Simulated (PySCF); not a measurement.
Constitutional and geometric isomers with formula C2H8OSi. Gas-phase values, no solvent. One relaxed conformer stands for each flexible species; it need not be the lowest. Strings in code marks are SMILES.

The vertical ionisation energy (Delta-SCF) from two functionals at the same geometries (r2SCAN-D4/def2-TZVP), both in PySCF: PBE-D3(BJ)/def2-TZVP and r2SCAN-D4/def2-TZVP. Delta-SCF ions had no search for a lower state. 

```
species                                                     PBE-D3(BJ)/def2-TZVP (eV)
----------------------------------------------------------  -------------------------
`C[C@@H](O)[SiH3]` (Si–C–O–H torsion 178°)                                       9.84
`C[SiH2]CO` (C–Si–C–O torsion 173°, Si–C–O–H torsion -54°)                       9.38
`C[SiH](C)O` (C–Si–O–H torsion 68°)                                              9.90
```

**Question.** What does r2SCAN-D4/def2-TZVP give for each?

**Answer.** 
- `C[C@@H](O)[SiH3]` (Si–C–O–H torsion 178°): 10.02
- `C[SiH2]CO` (C–Si–C–O torsion 173°, Si–C–O–H torsion -54°): 9.52
- `C[SiH](C)O` (C–Si–O–H torsion 68°): 10.09
Over these rows, drawn at random from the members with no instability flagged (it was tested for open shells, ions and some series alone), PBE minus r2SCAN-D4: mean -0.17 eV, from -0.19 eV to -0.13 eV.
